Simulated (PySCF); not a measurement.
## AtF: energy against distance

Set-up: basis At cc-pVDZ-PP with ECP60, F cc-pVDZ; scalar-relativistic core potentials; PySCF 2.14. Energies in eV from At + F in their ground configurations at the same level. State: ¹Σ⁺ (singlet), closed shell.

Curves on a restricted Hartree–Fock reference rise too fast on stretching and do not dissociate correctly.

All columns are RHF. A positive dipole means At(−)F(+).

| R (Å) | E (eV) | μ (D) | Mulliken charge on At (basis-dependent) | HOMO (eV) | LUMO (eV) | Mayer bond order | ⟨S²⟩ |
| --- | --- | --- | --- | --- | --- | --- | --- |
| 1.764 | 0.935 | -2.27 | 0.54 | -9.87 | 1.61 | 0.67 | 0.00 |
| 1.846 | 0.178 | -2.69 | 0.53 | -10.06 | 1.12 | 0.69 | 0.00 |
| 1.928 | -0.200 | -3.08 | 0.53 | -10.23 | 0.63 | 0.71 | 0.00 |
| 1.990 | -0.306 | -3.35 | 0.52 | -10.35 | 0.28 | 0.72 | 0.00 |
| 2.051 | -0.300 | -3.61 | 0.52 | -10.46 | -0.07 | 0.73 | 0.00 |
| 2.112 | -0.211 | -3.86 | 0.51 | -10.57 | -0.40 | 0.74 | 0.00 |
| 2.195 | -0.001 | -4.16 | 0.50 | -10.70 | -0.83 | 0.75 | 0.00 |
| 2.297 | 0.357 | -4.52 | 0.49 | -10.86 | -1.32 | 0.77 | 0.00 |
| 2.420 | 0.859 | -4.92 | 0.48 | -11.03 | -1.86 | 0.78 | 0.00 |
| 2.584 | 1.566 | -5.39 | 0.46 | -11.22 | -2.49 | 0.80 | 0.00 |

A fit through these points gives, at Re = 2.016 Å, μ = -3.46 D and dμ/dR = -4.22 D/Å; the reduced mass is 17.42 u.

Task: How strong is the fundamental in the double-harmonic approximation, I = 42.26·(dμ/dR)²/μred km/mol?

Result: I = 42.26·(-4.22)²/17.42 = 43.2 km/mol at RHF.

These are scalar-relativistic numbers at best; spin–orbit coupling would shift them, the dissociation energy most. Where the molecule has an RHF reference, its open-shell atoms are computed with UHF. Hartree–Fock leaves out correlation, which carries a large part of most bond energies and some tenths to 1 eV of ionisation energies.
